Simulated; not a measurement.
Consider the cleavage of the Si–B bond: `NB(O)[SiH2]Cl` + `C=CN[SiH2]Cl` → `C=CN([SiH2]Cl)[SiH2]Cl` + `NBO`.

Program: an electronic-structure code. Geometries: PBE0-D4/def2-TZVP. ΔE: electronic, gas phase. CCSD(T)/CBS is the MP2 limit (def2-TZVPP, def2-QZVPP) plus CCSD(T) − MP2 in def2-TZVPP, frozen cores. This one scheme is used for every species. Each species was taken in one conformer, which may not be the lowest.

| species | CCSD/CBS(def2) energy (Eh) |
| --- | --- |
| `NB(O)[SiH2]Cl` | -906.64563 |
| `C=CN[SiH2]Cl` | -883.29047 |
| `C=CN([SiH2]Cl)[SiH2]Cl` | -1632.81170 |
| `NBO` | -157.15369 |

(1) Work out ΔE.

Largest T1 diagnostic among the species: 0.012.

## Answers

(1) ΔE = (-1632.81170) + (-157.15369) − (-906.64563) − (-883.29047) = -0.02929 Eh = -76.9 kJ/mol. CCSD(T)/CBS gives -77.7 kJ/mol.

From BLYP to BHLYP (50 % exact exchange), in def2-TZVPP and without D4, ΔE moves by −16.4 kJ/mol. Leaving LDA and LC-ωPBE aside and taking each functional with its dispersion term where it has one, the values, not all of them listed here, spread over 24.3 kJ/mol, from BHLYP-D4 to PBE-D4. LDA lies −9.5 kJ/mol from PBE without D4.

Wall-clock times of runs on species here: PBE0-D4/def2-TZVP vibrational analysis (4 runs), 62 s to 2.1 min each. They ran on 2 to 4 threads of Arm Neoverse V1 (where recorded), plus one NVIDIA H100 GPU for one of the runs. Some shared hosts and GPUs; development build.
